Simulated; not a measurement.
C$_{2}$H$_{10}$GeOSi, SMILES `C[SiH2][O][GeH2][CH3]`, relaxed with RKS PBE0-D4/def2-TZVP from a GFN2-xTB geometry. The force threshold is 0.005 eV/Å; the program also tests the step.

The species carries charge 0 and has multiplicity 1.

Start:

```xyz
15

C    -1.376    1.685    0.338
Si    0.487    1.794   -0.018
O     1.071    0.398   -0.603
Ge    0.889   -1.299   -0.953
C     0.086   -2.202    0.600
H    -1.594    0.949    1.109
H    -1.764    2.639    0.680
H    -1.933    1.401   -0.552
H     0.766    2.782   -1.062
H     1.227    2.051    1.222
H     2.305   -1.709   -1.262
H     0.044   -1.366   -2.205
H    -0.922   -1.833    0.774
H     0.035   -3.276    0.441
H     0.679   -2.013    1.491
```

| step | energy (eV) | largest force (eV/Å) | largest move (Å) |
| --- | --- | --- | --- |
| 1 | -68668.8642 | 0.743 | 0.000 |
| 2 | -68668.9627 | 0.301 | 0.115 |
| 3 | -68668.9708 | 0.126 | 0.024 |
| 4 | -68668.9727 | 0.100 | 0.020 |
| 5 | -68668.9758 | 0.124 | 0.048 |
| 6 | -68668.9786 | 0.079 | 0.035 |
| 7 | -68668.9807 | 0.136 | 0.195 |
| 8 | -68668.9829 | 0.103 | 0.052 |
| 9 | -68668.9858 | 0.017 | 0.054 |
| 10 | -68668.9875 | 0.099 | 0.126 |
| 11 | -68668.9890 | 0.119 | 0.054 |
| 13 | -68668.9936 | 0.133 | 0.112 |
| 15 | -68668.9978 | 0.077 | 0.049 |
| 17 | -68669.0007 | 0.099 | 0.085 |
| 19 | -68669.0031 | 0.093 | 0.044 |
| 21 | -68669.0047 | 0.059 | 0.079 |
| 23 | -68669.0054 | 0.025 | 0.013 |
| 25 | -68669.0059 | 0.027 | 0.048 |
| 27 | -68669.0060 | 0.014 | 0.011 |
| 29 | -68669.0060 | 0.010 | 0.012 |
| 31 | -68669.0061 | 0.009 | 0.017 |
| 33 | -68669.0061 | 0.012 | 0.011 |
| 35 | -68669.0062 | 0.011 | 0.017 |
| 37 | -68669.0062 | 0.004 | 0.010 |
| 38 | -68669.0062 | 0.003 | 0.005 |

End:

```xyz
15

C    -1.324    1.675    0.496
Si    0.446    1.807   -0.078
O     1.227    0.374    0.025
Ge    1.007   -1.197   -0.784
C    -0.003   -2.340    0.417
H    -1.377    1.312    1.525
H    -1.812    2.654    0.456
H    -1.897    0.994   -0.139
H     0.458    2.302   -1.486
H     1.187    2.776    0.773
H     2.423   -1.731   -1.051
H     0.257   -0.947   -2.110
H    -0.992   -1.915    0.596
H    -0.121   -3.337   -0.012
H     0.521   -2.427    1.370
```

It took 85 s on 2 threads of an AMD EPYC 7R13 on a shared host and a share of an NVIDIA H100 80 GB, with 0.91 GiB of host memory at the peak.
